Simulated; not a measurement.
Calculated with an electronic-structure code (gas phase, PBE0-D4/def2-TZVP geometries, no zero-point term in ΔE). CBS: MP2 limit from def2 TZ/QZ plus the TZ coupled-cluster correction, frozen cores. This one scheme is used for every species. DFT in def2-TZVPP. Elements past krypton have def2 core potentials. For Ge, In outer-core shells are correlated without core-valence functions, which leaves a few kJ/mol of doubt a bond. Scalar relativity is left out up to krypton. Each species was taken in one conformer, which may not be the lowest.

Reaction (redistribution): `[OH][InH][F]` + `FB[CH2][GeH3]` → `[F][InH][GeH3]` + `OCBF`

| level | ΔE (kJ/mol) |
| --- | --- |
| PBE0-D4 | 59.7 |
| SCS-MP2/def2-QZVPP | 87.2 |

(1) What does CCSD(T)/CBS give? (An estimate is asked.)

Largest T1 diagnostic among the species: 0.017.

Answers

(1) Computed: +80.2 kJ/mol. The listed levels differ from it by -20.5, 7.0 kJ/mol.

The D4 term adds +3.2 kJ/mol with B3LYP and +1.7 kJ/mol with PBE0; it sums over pairs of atoms, weighted by their polarisabilities, and B3LYP, whose exchange is more repulsive, gets the larger term. In def2-TZVPP, CCSD(T) changes the Hartree–Fock value by +16.5 kJ/mol (the triples alone add +3.9 kJ/mol) and MP2 changes it by +27.3 kJ/mol.

B3LYP here is the variant with VWN-RPA as its local correlation; programs differ in this.

CCSD(T)/CBS has its own doubt, a few kJ/mol and more with outer-core shells, so smaller differences from it don't rank the levels.

Wall times of runs on species here (5 to 10 atoms): PBE0-D4/def2-TZVPP single point (4 runs), 1.5 to 6.5 s each; PBE0-D4/def2-TZVP vibrational analysis (2 runs), 2.4 to 3.1 min each. They ran on 2 to 4 threads of AMD EPYC 7R13 or virtual AMD Turin (where recorded). Some hosts were shared, and the program was a development build.
